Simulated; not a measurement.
Values are calculated unless marked as measured or tabulated.
All-electron atom: the promethium ion Pm+ in [Xe] 4f5 6s1.

Code: a radial shooting solver on a logarithmic mesh with Libxc functionals. Model: scalar-relativistic Kohn-Sham, TASK exchange with Perdew-Wang LDA correlation, spin-polarised, spherical densities, finite nucleus; open shells are filled with parallel spins first (spin-orbit coupling, left out, can overturn this in heavy ions); meta-GGA in the generalised Kohn-Sham scheme; Fermi nuclear charge, rms radius 4.962 fm.

Energy parts (eV):
total: -272638.97
kinetic: 290739.95
electron-nucleus: -662633.59
Hartree: 105437.57
exchange-correlation: -6182.91

Orbitals (lengths in bohr, moments of r in powers of bohr):
| orbital | occ. | eigenvalue (eV) | <r> | <r^4> | <1/r> |
|---|---|---|---|---|---|
| 1s up | 1 | -45097.40 | 0.02320 | 1.423e-06 | 67.38 |
| 1s down | 1 | -45097.39 | 0.02320 | 1.423e-06 | 67.38 |
| 2s up | 1 | -7363.636 | 0.09904 | 0.0002307 | 15.59 |
| 2s down | 1 | -7363.641 | 0.09904 | 0.0002306 | 15.59 |
| 2p up | 3 | -6575.436 | 0.08717 | 0.0001705 | 14.66 |
| 2p down | 3 | -6575.436 | 0.08717 | 0.0001704 | 14.66 |
| 3s up | 1 | -1619.313 | 0.2607 | 0.009141 | 5.701 |
| 3s down | 1 | -1617.147 | 0.2605 | 0.009106 | 5.707 |
| 3p up | 3 | -1370.851 | 0.2590 | 0.009559 | 5.378 |
| 3p down | 3 | -1368.668 | 0.2587 | 0.009514 | 5.385 |
| 3d up | 5 | -1029.112 | 0.2365 | 0.007776 | 5.098 |
| 3d down | 5 | -1027.405 | 0.2361 | 0.007721 | 5.104 |
| 4s up | 1 | -332.5884 | 0.5950 | 0.2333 | 2.382 |
| 4s down | 1 | -327.2126 | 0.5948 | 0.2331 | 2.382 |
| 4p up | 3 | -250.4846 | 0.6299 | 0.3067 | 2.194 |
| 4p down | 3 | -245.0160 | 0.6296 | 0.3065 | 2.194 |
| 4d up | 5 | -133.7617 | 0.6907 | 0.5054 | 1.920 |
| 4d down | 5 | -128.0537 | 0.6907 | 0.5096 | 1.920 |
| 4f up | 5 | -9.1053 | 1.008 | 6.303 | 1.333 |
| 5s up | 1 | -51.9098 | 1.437 | 8.062 | 0.9256 |
| 5s down | 1 | -48.1859 | 1.470 | 8.898 | 0.9007 |
| 5p up | 3 | -31.2632 | 1.666 | 15.77 | 0.7889 |
| 5p down | 3 | -28.4335 | 1.707 | 16.86 | 0.7629 |
| 6s up | 1 | -8.7145 | 4.071 | 494.7 | 0.3056 |

The highest occupied level is 6s up at -8.715 eV. Spin moment in Bohr magnetons: 6.

Run on one thread of a shared host, so times are rough (Arm Neoverse N1): 0.39 s of CPU time, 0.39 s wall, 17 iterations on 2360 mesh points.

Empty levels of this run are not shown, since the potential may be unsettled where no density lies.
